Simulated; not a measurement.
Reactions of C$_{2}$H$_{7}$BSe, SMILES `CBC[SeH]`.

Calculated with an electronic-structure code (gas phase, PBE0-D4/def2-TZVP geometries, no zero-point term in ΔE). CCSD(T)/CBS adds triple-zeta CCSD(T) − MP2 to the extrapolated MP2 energy (def2 sets, frozen cores). This one scheme is used for every species. DFT in def2-TZVPP. For Ge, Se outer-core shells are correlated without core-valence functions, which leaves a few kJ/mol of doubt a bond. Scalar relativity is left out up to krypton. Each species was taken in one conformer, which may not be the lowest. Close contacts that the SMILES don't draw, and that count in the energies: Se···B 2.35 Å in `CBC[SeH]`.

| reaction | ωB97X-V (kJ/mol) | r2SCAN-D4 (kJ/mol) | CCSD(T)/CBS(def2) (kJ/mol) |
| --- | --- | --- | --- |
| `CBC[SeH]` + `C=COC` → `CO/C=C\[SeH]` + `CBC` | 20 | 24 | 28 |
| `CBC[SeH]` + `[AlH2][SiH2][SiH3]` → `CB[SiH2][SiH2][AlH2]` + `C[SeH]` | 36 | 40 | 42 |
| `CBC[SeH]` + `[CH3][GeH3]` → `[CH3][GeH2][SeH]` + `CBC` | -90 | -86 | -84 |
| `CBC[SeH]` + `C[O][GeH]([F])[F]` → `C[O][Ge]([F])([F])[SeH]` + `CBC` | -84 | -82 | -77 |
| `CBC[SeH]` + H–F → `CBCF` + H₂Se | 57 | 68 | 82 |

Largest T1 diagnostic: 0.014, for `CB[SiH2][SiH2][AlH2]`.

Wall-clock times of runs on species here: PBE0-D4/def2-TZVP vibrational analysis (12 runs), 1.2 s to 5.3 min each. They ran on 2 to 4 threads of various AMD EPYC, Arm Neoverse and Intel Xeon processors (where recorded). Some shared hosts; development build.
